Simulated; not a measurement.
`[CH3][GeH2][C]#N` + H₂ → `[CH3][GeH3]` + `C#N` at 600 K and 1 bar (hydrogenolysis of a Ge–C bond).

Isolated molecules relaxed with PBE0-D4/def2-TZVP; ΔE leaves out vibrations. CBS: MP2 limit from def2 TZ/QZ plus the TZ coupled-cluster correction, frozen cores. This one scheme is used for every species. For Ge outer-core shells are correlated without core-valence functions, which leaves a few kJ/mol of doubt a bond. Scalar relativity is left out up to krypton.

| species | CCSD(T)/CBS energy (Eh) | H − E (kJ/mol) | S (J/(mol·K)) |
| --- | --- | --- | --- |
| `[CH3][GeH2][C]#N` | -2209.91781 | 213.1 | 406.1 |
| H₂ | -1.17544 | 43.9 | 150.8 |
| `[CH3][GeH3]` | -2117.76728 | 197.4 | 330.8 |
| `C#N` | -93.32098 | 64.3 | 228.4 |

H − E and S are ideal-gas, rigid-rotor, harmonic terms from PBE0-D4/def2-TZVP. For small species the MP2-based limit differs from directly extrapolated CCSD(T) by up to some mEh (0.8 for H₂); such offsets cancel only in part. 1 Eh = 2625.50 kJ/mol, R = 8.31446 J/(mol·K).

Problem. By hand: ΔE, ΔH, ΔS and ΔG.

Solution. ΔE = (-2117.76728) + (-93.32098) − (-2209.91781) − (-1.17544) = 0.00499 Eh = 13.1 kJ/mol. Δ(H − E) = 197.4 + 64.3 − 213.1 − 43.9 = 4.7, so ΔH = 17.8 kJ/mol. ΔS = 330.8 + 228.4 − 406.1 − 150.8 = 2.3 J/(mol·K). ΔG = 17.8 − 600 × (2.3)/1000 = 16.4 kJ/mol.

Problem. By hand: the equilibrium constant, and the temperature at which ΔG would vanish if ΔH and ΔS stayed fixed.

Solution. log₁₀ K = −ΔG/(RT ln 10) = -1.4. ΔG = 0 at ΔH/ΔS = 7739 K, far beyond where these terms or the molecules hold.

The number of gas molecules stays the same, so ΔS is small and ΔH decides. A doubt of 5 kJ/mol in ΔE shifts log₁₀ K by 0.4 here. These are equilibria of isolated gas molecules and say nothing of rates. Largest T1 diagnostic: 0.014 (customary marks: 0.02 for closed shells, 0.045 for open ones).

Wall times of runs on species here (2 to 9 atoms): PBE0-D4/def2-TZVP relaxation (4 runs), 0.15 to 23 s each; PBE0-D4/def2-TZVP vibrational analysis (4 runs), 0.15 s to 4.5 min each. They ran on 2 threads (processor not recorded). The program was a development build.
